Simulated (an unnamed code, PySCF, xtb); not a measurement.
Energy difference 6 R1 → 6 P1 + P2, each structure at its B3LYP-D3(BJ)/def2-SVP stationary point, reached from a drawn start (curvature not checked).
P1: H2 (SMILES [H][H]), charge 0, multiplicity 1.
R1, SiH4 (SMILES [SiH4]) (charge 0, multiplicity 1, Z-matrix in Å and degrees):
```
Si
H 1 1.4905
H 1 1.4905 2 109.47
H 1 1.4905 2 109.47 3 120.00
H 1 1.4905 2 109.47 3 -120.00
```
P2, H12Si6 (SMILES [SiH2]1[SiH2][SiH2][SiH2][SiH2][SiH2]1) (charge 0, multiplicity 1):
```xyz
18

Si    -1.304     1.319    -1.270
Si     0.749     2.080    -0.405
Si     2.223     0.255    -0.218
Si     1.303    -1.320     1.270
Si    -0.749    -2.080     0.405
Si    -2.223    -0.255     0.218
H     -1.057     0.654    -2.586
H     -2.245     2.460    -1.487
H      1.330     3.147    -1.276
H      0.516     2.655     0.956
H      2.376    -0.382    -1.562
H      3.570     0.705     0.248
H      2.245    -2.460     1.486
H      1.057    -0.654     2.586
H     -1.330    -3.147     1.276
H     -0.516    -2.655    -0.956
H     -2.376     0.382     1.562
H     -3.570    -0.705    -0.248
```

| level | reaction energy (kJ/mol) | minus CCSD(T)/cc-pV(T+d)Z |
|---|---|---|
| GFN1-xTB | 815.9 | 727.7 |
| HF/cc-pV(T+d)Z | 274.1 | 185.9 |
| PBE-D3(BJ)/def2-TZVPP | -1.2 | -89.4 |
| PBE-D4/def2-TZVPP | -6.0 | -94.2 |
| BLYP-D3(BJ)/def2-TZVPP | 50.6 | -37.6 |
| B3LYP/def2-TZVPP | 150.5 | 62.3 |
| B3LYP-D3(BJ)/def2-TZVPP | 77.7 | -10.5 |
| B3LYP-D4/def2-TZVPP | 83.7 | -4.5 |
| PBE0-D3(BJ)/def2-TZVPP | 26.9 | -61.3 |
| MP2/cc-pV(D+d)Z | 136.0 | 47.9 |
| MP2/cc-pV(T+d)Z | 79.5 | -8.6 |
| CCSD/cc-pV(D+d)Z | 177.6 | 89.4 |
| CCSD(T)/cc-pV(D+d)Z | 153.4 | 65.2 |
| CCSD(T)/cc-pV(T+d)Z | 88.2 | 0.0 |

 The comparison column counts from a level with limits of its own.

P less R. No zero-point or thermal terms.

Frozen-core correlation throughout.

The values were computed with the unnamed code with Gaussian orbitals; PySCF for the D3/D4 terms; xtb for the GFN methods. All values are computed, each at the level named.
